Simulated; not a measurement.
H2ClO, charge +1, singlet, geometry from GFN2-xTB, atoms displaced at random by about 0.05 Å a coordinate.

Input for the program:
Input:
```yaml
crystal:
  periodic: [false, false, false]
  atoms:
    - {symbol: O, position_ang: [-0.04986535, 1.02503204, -0.10064393]}
    - {symbol: H, position_ang: [-1.03862660, 1.33300409, 0.04087757]}
    - {symbol: Cl, position_ang: [0.07023125, -0.70283115, -0.03965592]}
    - {symbol: H, position_ang: [0.58670933, 1.48613241, 0.60083826]}
basis:
  gaussian:
    orbitals: def2-SVP
hamiltonian:
  xc: b3lyp
total_charge: 1
relax: {}
```

### Question
What does this run give for the total energy at the end of the optimisation, Mulliken (on the basis functions themselves) charges in atom order, number of basis functions?

### Answer

| Item | Value |
|---|---|
| total energy at the end of the optimisation | -536.0198 Eh |
| Mulliken (on the basis functions themselves) charges in atom order | O1 -0.07, H2 0.33, Cl3 0.42, H4 0.33 |
| number of basis functions | 42 |
